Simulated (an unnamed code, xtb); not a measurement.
## Ranking isomers of C4H3BF2S

4 gas-phase structures of C4H3BF2S, from a drawn sample of its isomers (lower ones may exist). Each was relaxed with GFN2-xTB:

A. `CC(=S)C#CB(F)F`, a singlet
B. `C=C(C=C=S)B(F)F`, a singlet
C. `C=CC(=C=S)B(F)F`, a singlet
D. `FB(F)c1cccs1`, a singlet

**Question.** Make a reasoned guess at their ranking by r2SCAN-D4/def2-SVP single-point energy.

**Answer.** Calculated order at r2SCAN-D4/def2-SVP: D (0.0), C (35.4), B (40.7), A (52.2) kcal/mol.

Energies above the lowest of each column, in kcal/mol; the last columns are at PBE0-D3(BJ)/def2-SVP geometries and were run for some of them only (a dash: not run or not comparable):

```tsv
structure	GFN2-xTB	HF/STO-3G	r2SCAN-D4/def2-SVP	PBE0-D3(BJ)/def2-SVP	CCSD(T)/def2-SVP + ΔMP2/def2-TZVPP
D	0.0	0.0	0.0	0.0	0.0
C	36.6	57.9	35.4	38.5	36.3
B	41.5	65.0	40.7	43.8	41.4
A	42.0	60.9	52.2	–	–
```

Every level run on D puts it lowest or level with the lowest. Flexible structures stand in one conformer each, not always the lowest. Frequencies (GFN2-xTB) were run for B, C, D alone. The ΔMP2 step shifts differences by up to 4.4 kcal/mol, which makes them less sure. ΔMP2 is the change of the MP2 energy from the smaller to the larger basis.

Over these structures GFN2-xTB departs from r2SCAN-D4/def2-SVP by 4.1 kcal/mol on average once a common shift is removed. The r2SCAN-D4/def2-SVP energy: about 1.7 s on a shared host (unnamed code).

Hardware used for the timed runs behind this: 4 threads of Arm Neoverse V1. The machines were shared, and the unnamed code was a development build.
